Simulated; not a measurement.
Several starts with the same atoms were relaxed. C2H8AlN, drawn as C[CH2][AlH][NH2]. Multiplicity 1 throughout.

Start A:

```xyz
12

C     -0.0798     0.4745     1.3912
C      0.8949    -0.4219     0.6405
Al     0.3686    -0.6253    -1.2787
N     -1.1911     0.2589    -1.9378
H     -1.0973     0.0319     1.3500
H     -0.1126     1.4831     0.9267
H      0.2235     0.5680     2.4558
H      1.9140     0.0168     0.6838
H      0.9151    -1.4273     1.1112
H      1.2503    -1.5283    -2.2564
H     -1.9992    -0.1017    -1.3831
H     -1.0865     1.2712    -1.7031
```
Charge 0, spin multiplicity 1.

Level of theory: PBE0/def2-TZVP, restricted as run.

```tsv
	start	first stationary point	final structure	point group; torsions C1-C2-Al3-N4, H5-C1-C2-Al3, C2-Al3-N4-H11 (°)	ΔE (kcal/mol)
A	torsions set: C1-C2-Al3-N4 = 0 deg, H5-C1-C2-Al3 = 60 deg, C2-Al3-N4-H11 = -60 deg	minimum	same bonds	Cs; 0, 60, -180	0.0
B	flat 2D drawing with 0.05 A of noise	minimum	same bonds	C1; -157, -177, -178	0.3
C	torsions set: C1-C2-Al3-N4 = -60 deg, H5-C1-C2-Al3 = -60 deg, C2-Al3-N4-H11 = 120 deg	minimum	same bonds	Cs; 0, -60, 0	0.0
D	torsions set: C1-C2-Al3-N4 = 60 deg, H5-C1-C2-Al3 = 180 deg, C2-Al3-N4-H11 = -120 deg	minimum	same bonds	Cs; 0, 180, 180	0.0
E	torsions set: C1-C2-Al3-N4 = 180 deg, H5-C1-C2-Al3 = -120 deg, C2-Al3-N4-H11 = 120 deg	not proven a minimum	same bonds	C1; -171, -58, 0	0.3
F	torsions set: C1-C2-Al3-N4 = 180 deg, H5-C1-C2-Al3 = 60 deg, C2-Al3-N4-H11 = 180 deg	minimum	same bonds	C1; 156, 57, 179	0.3
G	force-field geometry of the drawing	minimum	same bonds	C1; 156, 177, -1	0.3
```

ΔE is the electronic energy of the final structure above the lowest one found. Bonds are judged by distance (1.2 times the sum of covalent radii, 1.32 for bridging hydrogen, 1.5 where pieces are held stiffly; atoms across a flat four-ring of two O, N, S or halogen bridges, and doubly bridged s-block atoms, are not joined). An optimiser finds the nearest stationary point, so a lower structure may exist.
